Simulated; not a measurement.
Reactions of `FC(Br)=CBr`.

Program: an electronic-structure code. Geometries: PBE0-D4/def2-TZVP. ΔE: electronic, gas phase. CCSD(T)/CBS adds triple-zeta CCSD(T) − MP2 to the extrapolated MP2 energy (def2 sets, frozen cores). This one scheme is used for every species, atoms too. Double bonds are as drawn, so ΔE can hold a change between cis and trans. DFT in def2-TZVPP. B3LYP here is the variant with VWN-RPA as its local correlation; programs differ in this. Open shells (•) are unrestricted, without spin–orbit coupling. Spin–orbit coupling would lower the free atoms: a little for C, F; clearly for Br. For Br outer-core shells are correlated without core-valence functions, so the limit isn't a true one: a few kJ/mol of doubt a bond, and 10 to 20 or more in all where bonds break to atoms. Scalar relativity is left out up to krypton. One conformer a species, not always the lowest.

| reaction | B3LYP-D4 (kJ/mol) | ωB97X-V (kJ/mol) | PBE0-D4 (kJ/mol) | ωB97M-V (kJ/mol) | CCSD(T)/CBS(def2) (kJ/mol) |
| --- | --- | --- | --- | --- | --- |
| `F/C(Br)=C/Br` + H₂O → `O/C(F)=C\Br` + HBr | -32 | -38 | -36 | -36 | -23 |
| `F/C(Br)=C/Br` + H₂ → `C=C(F)Br` + HBr | -88 | -90 | -88 | -91 | -89 |
| `F/C(Br)=C/Br` + H₂ → `Br/C=C\Br` + H–F | -103 | -101 | -107 | -104 | -119 |
| `F/C(Br)=C/Br` → 2 Br• + 2 C• + F• + H• | 2085 | 2097 | 2140 | 2096 | 2104 |
| `F/C(Br)=C/Br` + H₂ → `F/C=C/Br` + HBr | -81 | -83 | -80 | -83 | -83 |
| `F/C(Br)=C/Br` + H–F → `F/C=C(\F)Br` + HBr | 28 | 25 | 32 | 28 | 42 |

Largest T1 diagnostic: 0.011, for `F/C=C(\F)Br`.

Wall-clock times of runs on species here (2 to 7 atoms): B97M-V/def2-TZVPP single point (7 runs), 0.15 to 13 s each on 2 threads; PBE0-D4/def2-TZVP relaxation (10 runs), 0.15 to 55 s each on 2 to 4 threads. They ran on various AMD EPYC and Arm Neoverse processors (where recorded). Some hosts were shared with other jobs. The program was a development build.
